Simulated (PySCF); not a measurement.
Someone meant to run PBE0/def2-SVP, IEF-PCM(water) (PySCF) on AlI2 (SMILES [I][Al+][I]), charge +1, singlet, at a GFN2-xTB geometry (such geometries of metal compounds can be far from the true shape) (core potentials on I).

Here is a job for PySCF.
```python
from pyscf import gto, scf, dft, solvent

mol = gto.M(
    atom='''
Al    0.00000000    0.00000000    0.00000000
I    -0.00000000   -0.00000000   -2.47380836
I     0.00000000    0.00000000    2.47380836
''',
    basis='def2-svp',
    ecp={'I': 'def2-svp'},
    charge=1,
    verbose=4,
)

mf = dft.RKS(mol)
mf.xc = 'pbe0'
mf = mf.PCM()
mf.with_solvent.method = 'IEF-PCM'
mf.with_solvent.eps = 1.78
mf.kernel()
```

Output, abridged:

```
PySCF version 2.14.0

[INPUT] verbose = 4
[INPUT] num. atoms = 3
[INPUT] num. electrons = 62
[INPUT] charge = 1
[INPUT] spin (= nelec alpha-beta = 2S) = 0
[INPUT] symmetry False subgroup None
[INPUT] Mole.unit = angstrom
[INPUT] Symbol           X                Y                Z      unit          X                Y                Z       unit  Magmom
[INPUT]  1 Al     0.000000000000   0.000000000000   0.000000000000 AA    0.000000000000   0.000000000000   0.000000000000 Bohr   0.0
[INPUT]  2 I      0.000000000000   0.000000000000  -2.473808360000 AA    0.000000000000   0.000000000000  -4.674820285059 Bohr   0.0
[INPUT]  3 I      0.000000000000   0.000000000000   2.473808360000 AA    0.000000000000   0.000000000000   4.674820285059 Bohr   0.0

nuclear repulsion = 205.890267712775
number of shells = 28
number of NR pGTOs = 158
number of NR cGTOs = 70
basis = def2-svp
ecp = {'I': 'def2-svp'}

******** <class 'pyscf.solvent._attach_solvent.PCMRKS'> ********
method = PCMRKS
initial guess = minao
damping factor = 0
level_shift factor = 0
DIIS = <class 'pyscf.scf.diis.CDIIS'>
diis_start_cycle = 1
diis_space = 8
diis_damp = 0
SCF conv_tol = 1e-09
SCF conv_tol_grad = None
SCF max_cycles = 50
direct_scf = True
direct_scf_tol = 1e-13
XC library pyscf.dft.libxc version 7.1.2
    S. Lehtola, C. Steigemann, M. J. T. Oliveira, and M. A. L. Marques,  SoftwareX 7, 1–5 (2018)
XC functionals = pbe0
    C. Adamo and V. Barone,  J. Chem. Phys. 110, 6158 (1999)
    M. Ernzerhof and G. E. Scuseria,  J. Chem. Phys. 110, 5029 (1999)
radial grids:
    Treutler-Ahlrichs [JCP 102, 346 (1995); DOI:10.1063/1.469408] (M4) radial grids

becke partition: Becke, JCP 88, 2547 (1988); DOI:10.1063/1.454033
pruning grids: <function nwchem_prune>
grids dens level: 3
symmetrized grids: False
atomic radii adjust function: <function treutler_atomic_radii_adjust>
small_rho_cutoff = 0
******** <class 'pyscf.solvent.pcm.PCM'> (In testing) ********

WARN: PCM is an experimental feature. It is still in testing.
Features and APIs may be changed in the future.

lebedev_order = 29 (302 grids per sphere)
eps = 1.78
frozen = False
Set gradient conv threshold to 3.16228e-05
Initial guess from minao.
tot grids = 63096
PCM E_diel = -0.41246304672424
Solvent Energy = -0.41246304672424
init E= -775.573658597076
  HOMO = -1.16620483074827  LUMO = -0.716833802457074  gap/eV = 12.22801
PCM E_diel = -0.0876669875693572
Solvent Energy = -0.0876669875693572
cycle= 1 E= -834.656747180384  delta_E= -59.1  |g|= 4.01  |ddm|= 12.1
  HOMO = -0.156955024281705  LUMO = -0.117130080510617  gap/eV = 1.08369
PCM E_diel = -0.216232574877129
Solvent Energy = -0.216232574877129
cycle= 2 E= -833.026818769839  delta_E= 1.63  |g|= 3.87  |ddm|= 11.2
  HOMO = -0.400773700663242  LUMO = -0.101309794375503  gap/eV = 8.14883
PCM E_diel = -0.10713677597069
Solvent Energy = -0.10713677597069
cycle= 3 E= -837.024060129825  delta_E=   -4  |g|= 0.953  |ddm|= 6.35
  HOMO = -0.404872849538295  LUMO = -0.269611727096963  gap/eV = 3.68064
PCM E_diel = -0.0383792458742144
Solvent Energy = -0.0383792458742144
cycle= 4 E= -837.418234076501  delta_E= -0.394  |g|= 0.493  |ddm|= 2.53
  HOMO = -0.404211660093349  LUMO = -0.244128644534483  gap/eV = 4.35608
PCM E_diel = -0.0424967222395665
Solvent Energy = -0.0424967222395665
cycle= 5 E= -837.516675152943  delta_E= -0.0984  |g|= 0.068  |ddm|= 0.699
  HOMO = -0.413489910325077  LUMO = -0.243846898146999  gap/eV = 4.61622
PCM E_diel = -0.0434020576658948
Solvent Energy = -0.0434020576658948
cycle= 6 E= -837.518338373393  delta_E= -0.00166  |g|= 0.0107  |ddm|= 0.128
  HOMO = -0.411900758898848  LUMO = -0.241596508293571  gap/eV = 4.63421
PCM E_diel = -0.0436867918312275
Solvent Energy = -0.0436867918312275
cycle= 7 E= -837.518388425641  delta_E= -5.01e-05  |g|= 0.00132  |ddm|= 0.0209
  HOMO = -0.411943446203048  LUMO = -0.241765589479921  gap/eV = 4.63078
PCM E_diel = -0.043656450119371
Solvent Energy = -0.043656450119371
cycle= 8 E= -837.518389235145  delta_E= -8.1e-07  |g|= 0.00013  |ddm|= 0.00258
  HOMO = -0.411931031997798  LUMO = -0.24175560073105  gap/eV = 4.63071
PCM E_diel = -0.0436557307207736
Solvent Energy = -0.0436557307207736
cycle= 9 E= -837.518389242708  delta_E= -7.56e-09  |g|= 2.63e-05  |ddm|= 0.000308
  HOMO = -0.411930530965919  LUMO = -0.241758486988806  gap/eV = 4.63062
PCM E_diel = -0.0436550958449215
Solvent Energy = -0.0436550958449215
cycle= 10 E= -837.518389243037  delta_E= -3.28e-10  |g|= 6.03e-07  |ddm|= 6.96e-05
  HOMO = -0.411930455169157  LUMO = -0.241758292718891  gap/eV = 4.63062
PCM E_diel = -0.0436551172566507
Solvent Energy = -0.0436551172566507
Extra cycle  E= -837.518389243037  delta_E= -4.55e-13  |g|= 4.13e-07  |ddm|= 1.54e-06
converged SCF energy = -837.518389243037
```

Q: What went wrong, and how is it mended?

A: The optical dielectric constant of water was typed for the static one. The run ends without an error, but with the wrong result: -837.51839 Eh against -837.57876 Eh for the correct input (37.88 kcal/mol). Mend: 78.3553.
```diff
 mf.with_solvent.method = 'IEF-PCM'
-mf.with_solvent.eps = 1.78
+mf.with_solvent.eps = 78.3553
 mf.kernel()
```
